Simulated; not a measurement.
Starting geometry of a relaxation: CH7NSi (intended: SMILES C[SiH2]N), positions of Si2 and N3 exchanged.

```xyz
10

C      1.3474     0.4326     0.1253
Si    -1.6236     0.4551    -0.1674
N     -0.1730    -0.5897    -0.2317
H      2.2464    -0.2159     0.0837
H      1.4369     1.2385    -0.6318
H      1.2616     0.8820     1.1359
H     -0.2914    -1.6573     0.7726
H     -0.0574    -1.1857    -1.5707
H     -2.4479    -0.1654    -0.3294
H     -1.6990     0.8057     0.8136
```
Charge 0, spin multiplicity 1.

Level of theory: PBE0/def2-TZVP, restricted.

After 13 energy evaluations the energy has fallen by 299.9 kcal/mol and it rearranges. Against the start: Newly counted as bonds: C1–N3 (1.87 → 1.47 Å), N3–H7 (1.47 → 1.01 Å), N3–H8 (1.47 → 1.02 Å). The end point (C1): minimum.

Final geometry:
```xyz
10

C      1.2313     0.2564     0.0747
Si    -1.6159     0.7142    -0.3907
N      0.0007    -0.4802    -0.2389
H      2.1032    -0.3999     0.1106
H      1.3752     1.0261    -0.6834
H      1.1032     0.7474     1.0387
H     -0.1876    -1.1828     0.4677
H      0.0989    -0.9678    -1.1237
H     -2.4896    -0.5417    -0.3899
H     -1.6194     0.8281     1.1350
```

Another start of this set ends 51.6 kcal/mol lower at this level (the intended structure, SMILES C[SiH2]N; C1). Bonds are judged by distance (1.2 times the sum of covalent radii, 1.32 for bridging hydrogen, 1.5 where pieces are held stiffly; atoms across a flat four-ring of two O, N, S or halogen bridges, and doubly bridged s-block atoms, are not joined).
